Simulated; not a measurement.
Molecule: C$_{3}$H$_{11}$GaO, charge 0, multiplicity 1. SMILES: O.[CH3][Ga]([CH3])[CH3]
Coordinates optimised at B3LYP-D3(BJ)/def2-TZVP:
```
Ga
C 1 1.9911
H 2 1.0915 1 111.42
H 2 1.0915 3 108.40 1 122.96
H 2 1.0933 3 107.56 4 116.02
C 1 2.0028 2 119.38 3 -39.17
H 6 1.0930 1 112.26 2 164.72
H 6 1.0932 7 108.60 1 124.17
H 6 1.0932 7 106.97 8 114.93
C 1 2.0028 2 119.38 3 160.38
H 10 1.0930 1 112.26 2 -164.72
H 10 1.0932 11 108.60 1 -124.17
H 10 1.0932 11 106.97 12 -114.93
O 1 2.2902 2 99.13 3 60.60
H 14 0.9653 1 107.79 2 122.67
H 14 0.9653 15 106.56 1 -115.48
```
Charge 0, spin multiplicity 1.

Property: vertical ionisation energy (to the doublet state of charge +1; each state is the SCF solution reached for its spin), in eV. Cores are frozen in the correlated levels unless marked. Open shells are spin-unrestricted. Spin-orbit coupling is left out. Frozen are the shells of the preceding noble gas and the d and f shells that filled before the atom's block. No relativistic terms. Basis-set limits of correlation are two-point, X^-3; Hartree-Fock from the larger set. [CCSD(T)-MP2]/basis is that difference in the basis named.

```tsv
level	program	vertical ionisation energy (eV)
B3LYP/def2-TZVPD	unnamed code	8.83
PBE0/def2-TZVPD	unnamed code	?
BHLYP/def2-TZVPD	unnamed code	?
SCS-MP2/aug-cc-pVDZ	unnamed code	9.16
CCSD/aug-cc-pVTZ	unnamed code	9.15
RI-MP2/CBS(aug-cc-pVTZ,aug-cc-pVQZ)+[CCSD(T)-MP2]/aug-cc-pVTZ	unnamed code	9.25
```

**Question.** Fill in the missing entries.

**Answer.** 
- PBE0/def2-TZVPD, vertical ionisation energy (eV): 8.84
- BHLYP/def2-TZVPD, vertical ionisation energy (eV): 8.92
